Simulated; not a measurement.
Start from `CB(F)F` and change one atom or group to get `C=CCB(F)F`.

PBE0-D4/def2-TZVP geometries, multiplicity 1. Each molecule was computed in one conformer, which needn't be the lowest.

| property | `CB(F)F` |
| --- | --- |
| HOMO–LUMO gap (ωB97M-V/def2-TZVPP) / eV | 14.56 |
| LUMO energy (PBE/def2-TZVPP) / eV | -0.70 |
| HOMO energy (B3LYP/def2-TZVPP) / eV | -10.03 |
| HOMO–LUMO gap (PBE0/def2-TZVPP) / eV | 10.64 |
| LUMO energy (ωB97M-V/def2-TZVPP) / eV | 1.92 |
| size of the dipole moment (ωB97M-V/def2-TZVPP) / D | 1.64 |

Q: Give the same properties after the change, and the shifts. (An estimate is asked.)

A: the program gave:
```json
{"property": "HOMO–LUMO gap (ωB97M-V/def2-TZVPP) / eV", "`C=CCB(F)F`": "11.83", "shift": "-2.73"}
{"property": "LUMO energy (PBE/def2-TZVPP) / eV", "`C=CCB(F)F`": "-0.85", "shift": "-0.15"}
{"property": "HOMO energy (B3LYP/def2-TZVPP) / eV", "`C=CCB(F)F`": "-7.35", "shift": "2.68"}
{"property": "HOMO–LUMO gap (PBE0/def2-TZVPP) / eV", "`C=CCB(F)F`": "7.76", "shift": "-2.88"}
{"property": "LUMO energy (ωB97M-V/def2-TZVPP) / eV", "`C=CCB(F)F`": "2.00", "shift": "0.08"}
{"property": "size of the dipole moment (ωB97M-V/def2-TZVPP) / D", "`C=CCB(F)F`": "1.37", "shift": "-0.27"}
```

With PBE0 the HOMO rises by 2.68 eV and the LUMO falls by 0.19 eV, so the gap narrows by about 2.87 eV. PBE moves the HOMO by 2.18 eV and ωB97M-V by 2.81 eV. Dipoles are sizes alone; their direction can turn.

B3LYP here is the variant with VWN-RPA as its local correlation; programs differ in this.

Positive LUMOs are unbound, so they and the gaps depend on the basis.

Wall-clock times of runs on species here (7 to 11 atoms): PBE0-D4/def2-TZVPP single point (2 runs), 1.1 to 1.4 s each; B97M-V/def2-TZVPP single point (2 runs), 3.3 to 3.6 s each; wB97M-V/def2-TZVPP single point (2 runs), 4.3 to 4.6 s each; PBE0-D4/def2-TZVP relaxation (2 runs), 7.5 to 33 s each; PBE0-D4/def2-TZVP vibrational analysis (2 runs), 33 to 80 s each. They ran on 4 threads of AMD EPYC 9R45 or Arm Neoverse V1. The hosts were shared, so the times are rough. The program was a development build.
